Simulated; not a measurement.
Reactions of AlFH3NO, SMILES `[NH2][Al]([OH])[F]`.

Isolated molecules relaxed with PBE0-D4/def2-TZVP; ΔE leaves out vibrations. CCSD(T)/CBS is the MP2 limit (def2-TZVPP, def2-QZVPP) plus CCSD(T) − MP2 in def2-TZVPP, frozen cores. This one scheme is used for every species. For Ga, Ge, Se outer-core shells are correlated without core-valence functions, which leaves a few kJ/mol of doubt a bond. Scalar relativity is left out up to krypton. Each species was taken in one conformer, which may not be the lowest. Close contacts that the SMILES don't draw, and that count in the energies: Se···Al 2.74 Å in `[OH][Al]([F])[CH2][SeH]`.

Question: Order these by ΔE at CCSD(T)/CBS, lowest first. (Best estimate.)
A. `[NH2][Al]([OH])[F]` + `C[Si](F)([SiH3])S` → `[NH2][Al]([F])[F]` + `C[Si](O)([SiH3])S`
B. `[NH2][Al]([OH])[F]` + `N[SiH3]` → `[NH2][Al]([F])[NH][SiH3]` + H₂O
C. `[NH2][Al]([OH])[F]` + `C[O][GeH]([Cl])[SeH]` → `[OH][Al]([F])[SeH]` + `C[O][GeH]([NH2])[Cl]`
D. `[NH2][Al]([OH])[F]` + `C=N` → `C=[N][Al]([NH2])[OH]` + H–F
E. `[NH2][Al]([OH])[F]` + H–F → `[OH][Al]([F])[F]` + NH₃
F. `[NH2][Al]([OH])[F]` + `N#CC[SeH]` → `[OH][Al]([F])[CH2][SeH]` + `N#CN`
G. `[NH2][Al]([OH])[F]` + `C[CH2][Ga]([F])[F]` → `C[CH2][Al]([NH2])[OH]` + `[F][Ga]([F])[F]`
H. `[NH2][Al]([OH])[F]` + `COB(F)S` → `[OH][Al]([F])[SH]` + `COB(N)F`

Answer: E (-89.4 kJ/mol), H (-63.2 kJ/mol), A (-11.1 kJ/mol), C (+18.4 kJ/mol), B (+26.7 kJ/mol), F (+98.3 kJ/mol), D (+124.2 kJ/mol), G (+141.5 kJ/mol).

Largest T1 diagnostic: 0.015, for `[F][Ga]([F])[F]`.

Wall times of runs on species here (2 to 13 atoms): PBE0-D4/def2-TZVPP single point (24 runs), 0.15 to 8.5 s each; PBE0-D4/def2-TZVP vibrational analysis (16 runs), 0.8 s to 2.8 min each. They ran on 2 to 4 threads of various AMD EPYC and Arm Neoverse processors (where recorded). Some hosts were shared, and the program was a development build.
